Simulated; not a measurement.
`C[SiH](S)O[SiH3]` and `[SiH3]O[SiH](S)Cl` differ in one atom or group.

PBE0-D4/def2-TZVP geometries, multiplicity 1. Each molecule was computed in one conformer, which needn't be the lowest.

| property | `C[SiH](S)O[SiH3]` |
| --- | --- |
| LUMO energy (B3LYP/def2-TZVPP) / eV | -0.12 |
| LUMO energy (PBE0/def2-TZVPP) / eV | 0.11 |
| HOMO energy (PBE/def2-TZVPP) / eV | -6.35 |
| HOMO energy (ωB97M-V/def2-TZVPP) / eV | -9.81 |
| HOMO–LUMO gap (ωB97M-V/def2-TZVPP) / eV | 11.55 |
| HOMO–LUMO gap (PBE0/def2-TZVPP) / eV | 7.70 |

Question: What does the change do to each property? (Best estimate.)

Answer: The calculation gave: 
```
                               property  `[SiH3]O[SiH](S)Cl`  shift
    LUMO energy (B3LYP/def2-TZVPP) / eV                -0.30  -0.18
     LUMO energy (PBE0/def2-TZVPP) / eV                -0.10  -0.21
      HOMO energy (PBE/def2-TZVPP) / eV                -6.62  -0.27
  HOMO energy (ωB97M-V/def2-TZVPP) / eV               -10.09  -0.28
HOMO–LUMO gap (ωB97M-V/def2-TZVPP) / eV                11.70   0.15
   HOMO–LUMO gap (PBE0/def2-TZVPP) / eV                 7.79   0.09
```

With PBE0 the HOMO falls by 0.29 eV and the LUMO falls by 0.21 eV, so the gap widens by about 0.08 eV. PBE moves the HOMO by -0.27 eV and ωB97M-V by -0.28 eV.

B3LYP here is the variant with VWN-RPA as its local correlation; programs differ in this.

Positive LUMOs are unbound, so they and the gaps depend on the basis.

Wall times of runs on species here (10 to 13 atoms): PBE0-D4/def2-TZVPP single point (2 runs), 5.5 to 6.5 s each; wB97M-V/def2-TZVPP single point (2 runs), 18 to 23 s each; PBE0-D4/def2-TZVP relaxation (2 runs), 4.2 to 6.5 min each. They ran on 4 threads of Arm Neoverse V1. The hosts were shared, so the times are rough. The program was a development build.
